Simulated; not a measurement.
Gas-phase electronic energies from the program, PBE0-D4/def2-TZVP geometries. CBS: MP2 limit from def2 TZ/QZ plus the TZ coupled-cluster correction, frozen cores. DFT in def2-TZVPP. B3LYP here is the variant with VWN-RPA as its local correlation; programs differ in this. One conformer a species, not always the lowest.

Consider the formal exchange of groups at the Si–O bond: `O=CO[SiH2][SiH2]O` + `CCO[SiH3]` → `O[SiH2][SiH2]O[SiH3]` + `CCOC=O`.

`O=CO[SiH2][SiH2]O`:

Z-matrix (Å, degrees):
```
Si
Si 1 2.351
O 1 1.720 2 111.9
H 1 1.483 2 114.3 3 -114.9
H 1 1.486 2 112.6 3 119.7
O 2 1.642 1 111.2 3 -75.1
H 2 1.485 1 108.9 3 166.7
H 2 1.492 1 107.6 3 49.3
C 3 1.316 1 119.9 2 45.3
H 6 0.964 2 112.6 1 42.2
O 9 1.205 3 125.1 1 -1.9
H 9 1.099 3 111.8 1 178.2
```

`CCO[SiH3]`:

Cartesian coordinates in Å:
```
C -1.161 1.277 -0.853
C 0.086 0.596 -0.350
O -0.270 -0.592 0.333
Si 0.847 -1.584 1.012
H -1.821 1.528 -0.021
H -0.905 2.197 -1.383
H -1.705 0.622 -1.537
H 0.637 1.264 0.327
H 0.754 0.358 -1.189
H 1.639 -0.864 2.050
H 1.799 -2.097 -0.014
H 0.100 -2.706 1.625
```

`O[SiH2][SiH2]O[SiH3]`:

Cartesian coordinates in Å:
```
O 0.857 -1.392 -1.600
Si 1.325 -1.431 -0.013
Si -0.339 -0.519 1.383
O -0.764 0.977 0.832
Si -1.076 1.846 -0.511
H 0.714 -0.527 -1.989
H 1.556 -2.862 0.313
H 2.604 -0.687 0.190
H -1.550 -1.387 1.407
H 0.147 -0.364 2.781
H -0.069 1.526 -1.567
H -0.980 3.288 -0.183
H -2.425 1.532 -1.044
```

`CCOC=O`:

Z-matrix (Å, degrees):
```
C
C 1 1.508
H 1 1.092 2 110.9
H 1 1.092 2 109.6 3 -119.5
H 1 1.091 2 110.8 3 121.2
O 2 1.438 1 111.3 3 -56.5
H 2 1.091 1 111.3 3 -178.0
H 2 1.090 1 111.5 3 59.7
C 6 1.329 2 116.4 1 -84.7
O 9 1.197 6 126.3 2 -0.4
H 9 1.100 6 109.1 2 179.9
```

```
             level  ΔE (kcal/mol)  difference from CCSD(T)/CBS
         r2SCAN-D4           -3.8                          0.4
          B3LYP-D4           -4.0                          0.2
           ωB97X-V           -3.7                          0.5
               PBE           -3.1                          1.1
            r2SCAN           -3.8                          0.4
              PBE0           -3.5                          0.7
             B3LYP           -4.0                          0.2
     HF/def2-TZVPP           -5.0                         -0.8
SCS-MP2/def2-TZVPP           -4.6                         -0.4
   CCSD/def2-TZVPP           -4.3                         -0.1
CCSD(T)/def2-TZVPP           -4.1                          0.1
     HF/def2-QZVPP           -5.2                         -1.0
    MP2/def2-QZVPP           -4.4                         -0.2
      HF/CBS(def2)           -5.2                         -1.0
     MP2/CBS(def2)           -4.4                         -0.2
    CCSD/CBS(def2)           -4.4                         -0.2
       CCSD(T)/CBS           -4.2                            0
```

Largest T1 diagnostic among the species: 0.015.

CCSD(T)/CBS has its own doubt, a few kJ/mol and more with outer-core shells, so smaller differences from it don't rank the levels.

Wall times of runs on species here (11 to 13 atoms): PBE0-D4/def2-TZVPP single point (4 runs), 1.6 to 4.9 s each on 2 to 4 threads, plus one NVIDIA H100 GPU for one of the runs; B3LYP-D4/def2-TZVPP single point (4 runs), 2.2 to 8 s each on 2 to 4 threads, plus one NVIDIA H100 GPU for one of the runs; wB97X-V/def2-TZVPP single point (4 runs), 2.7 to 12 s each on 2 to 4 threads, plus one NVIDIA H100 GPU for one of the runs; MP2/def2-QZVPP single point (4 runs), 3.3 to 45 s each on 2 to 4 threads, plus one NVIDIA H100 GPU for one of the runs; CCSD(T)/def2-TZVPP single point (4 runs), 4.2 s to 6 min each on 2 to 4 threads, plus one NVIDIA H100 GPU for one of the runs; PBE0-D4/def2-TZVP vibrational analysis (2 runs), 2 to 4 min each on 4 threads. They ran on various AMD EPYC and Arm Neoverse processors. The hosts and some GPUs were shared, so the times are rough. The program was a development build.
